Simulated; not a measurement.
Results of a calculation; reference values are marked as such.
Exchange energies: the exact (Fock) value of the Kohn-Sham orbitals and density-functional approximations, in hartree. Species: Cn [Rn] 5f14 6d10 7s2; As4+ [Ar] 3d10 4s1. Code: a radial shooting solver on a logarithmic mesh with Libxc functionals. Model: non-relativistic Kohn-Sham, PBE, spin-polarised, spherical densities, point nucleus. Every spin shell is full or empty, so the densities are truly spherical. Functionals are evaluated on that one density, not self-consistently.

functional        Cn      As4+
exact       -595.266  -80.1904
LDA          -575.72   -75.612
PW91         -595.30   -80.264
SOGGA        -585.76   -78.140
G96          -597.95   -80.517
APBE         -596.17   -80.613
SCAN         -594.91   -80.421
Tao-Mo       -590.25   -79.737
TASK         -585.65   -78.249

Run times: of two timed runs behind this, the shorter took 0.15 s of wall time and the longer 0.35 s, on one thread (processor not recorded).
